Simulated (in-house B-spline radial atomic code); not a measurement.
Radial electron density of the dubnium ion Db⁸⁶⁺, [Ar] 3d1. Level of theory: scalar-relativistic (X2C) PBE, spin-polarised, spherical fractional occupations, Fermi nucleus of rms radius 5.95995 fm; calculated with a B-spline radial code for spherical atoms.

One-electron X2C: radii and densities carry no picture-change correction, so inner-shell <1/r> comes out high (for 1s by about 2 % at Z = 33, 5 % at 54, 10 % at 75, 30 % at 118) and <r> low.

Columns: r (bohr), 4πr²n(r) (electrons per bohr), bar.

```
 0.00019    15.32 ###
0.000224    18.49 ####
0.000264    22.14 #####
0.000311    26.33 ######
0.000366    31.13 #######
0.000431    36.64 ########
0.000508    42.97 ##########
0.000598    50.11 ###########
0.000705    58.24 #############
 0.00083    67.27 ###############
0.000977    77.26 #################
 0.00115    88.19 ####################
 0.00136    100.3 ######################
  0.0016    112.7 #########################
 0.00188    125.4 ############################
 0.00221    138.1 ###############################
 0.00261    150.5 #################################
 0.00307    161.3 ####################################
 0.00361      170 ######################################
 0.00426    175.9 #######################################
 0.00501    177.9 #######################################
  0.0059    175.8 #######################################
 0.00695    169.5 ######################################
 0.00819    159.9 ###################################
 0.00964    148.9 #################################
  0.0114      139 ###############################
  0.0134    134.1 ##############################
  0.0157    136.6 ##############################
  0.0185      148 #################################
  0.0218    166.5 #####################################
  0.0257    186.4 #########################################
  0.0303    198.9 ############################################
  0.0357    195.3 ###########################################
   0.042      173 ######################################
  0.0494      138 ###############################
  0.0582    103.7 #######################
  0.0686    84.86 ###################
  0.0808    85.74 ###################
  0.0951    95.27 #####################
   0.112    95.88 #####################
   0.132    78.25 #################
   0.155    49.84 ###########
   0.183    23.19 #####
   0.215    7.949 ##
   0.254    1.781 
   0.299   0.2649 
   0.352   0.0237 
   0.414 0.001197
```

On this grid the curve has 3 maxima, near 0.00501, 0.0303, 0.112 bohr.

The 3d up radial function P(r) = rR(r), positive near the nucleus:

```
r (bohr)         P
 0.00261  0.003217
 0.00361  0.007218
 0.00501   0.01633
 0.00695   0.03666
 0.00964   0.08112
  0.0134     0.176
  0.0185    0.3619
  0.0257    0.7131
  0.0357     1.294
  0.0494     2.081
  0.0686     2.867
  0.0951     3.163
   0.132     2.566
   0.183     1.363
   0.254    0.4007
   0.352   0.05237
```

The run behind this took 0.11 s of wall time on one thread (processor not recorded).
